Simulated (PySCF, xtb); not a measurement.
B(F)2(Cl)(HOMe) (CH4BClF2O), SMILES CO.FB(F)Cl (of its parts, which are bonded in the computed structure), neutral, multiplicity 1.

Harmonic wavenumbers (cm⁻¹) from GFN2-xTB in xtb at its own minimum, in rising order: 68, 154, 156, 234, 257, 295, 348, 395, 469, 557, 700, 997, 1026, 1047, 1130, 1158, 1252, 1393, 1441, 1458, 3007, 3020, 3046, 3411.

What does B3LYP-D3(BJ)/def2-SVP (PySCF) give at its own minimum? (An estimate is asked for; the answer gives what the named calculation found.)

85, 165, 180, 264, 293, 344, 399, 450, 557, 583, 723, 1026, 1077, 1145, 1178, 1293, 1354, 1453, 1468, 1483, 3062, 3168, 3192, 3765. Paired by order, the mean absolute difference is 70 cm⁻¹ and the zero-point energies are 38.6 and 41.0 kcal/mol.
